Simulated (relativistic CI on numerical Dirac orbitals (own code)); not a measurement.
Calculated at this level of theory: Dirac-Coulomb-Breit CI, separate exchange-only KLI orbitals for each configuration, model QED (radiative potential, 1s self-energy scaled to tabulated hydrogen-like ionisation energies), unscaled Slater integrals (own radial code, finite nucleus).

Configuration list: 1s2, 1s 2s, 1s 2p, 1s 3s, 1s 3p, 1s 3d, 1s 4s, 1s 4p, 1s 4d, 1s 4f, 1s 5s, 1s 5p, 1s 5d, 1s 5f, 1s 5g, 1s 6s, 1s 6p, 1s 6d, 2s2. Levels of other configurations are missing.

At this charge energies of transitions that change n are usually good to better than 1 %, and those within a shell (Δn = 0) to a few per cent.

Outline of the computed level scheme of Ds CIX. Lowest level of each configuration: 1s2 1S_0 at 0 eV; 1s 2s 3S_1 at 147889 eV; 1s 2p 3P°_1 at 147940 eV; 1s 3s 3S_1 at 178839 eV; 1s 3p 3P°_1 at 178842 eV; 1s 3d 3D_2 at 182134 eV; 1s 4s 3S_1 at 189127 eV; 1s 4p 3P°_1 at 189127 eV; 1s 4d 3D_2 at 190486 eV.

Some strong electric-dipole decays among the lowest 27 levels: 1s 2p 1P°_1 → 1s2 1S_0 (9.4e+16 s⁻¹); 1s 2p 3P°_1 → 1s2 1S_0 (6.3e+16 s⁻¹); 1s 3p 1P°_1 → 1s2 1S_0 (2.9e+16 s⁻¹); 1s 3p 3P°_1 → 1s2 1S_0 (1.2e+16 s⁻¹); 1s 4p 1P°_1 → 1s2 1S_0 (1.2e+16 s⁻¹); 1s 3d 3D_2 → 1s 2p 3P°_1 (9.7e+15 s⁻¹); 1s 3d 3D_3 → 1s 2p 3P°_2 (8.9e+15 s⁻¹); 1s 3d 1D_2 → 1s 2p 1P°_1 (8.0e+15 s⁻¹).

LS names give the leading component of a level, which can be under half, so a name can repeat, a term be missing and a line seem to break the LS rules.

A run of the calculation behind this took 3.4 s of wall time on one thread (processor not recorded).
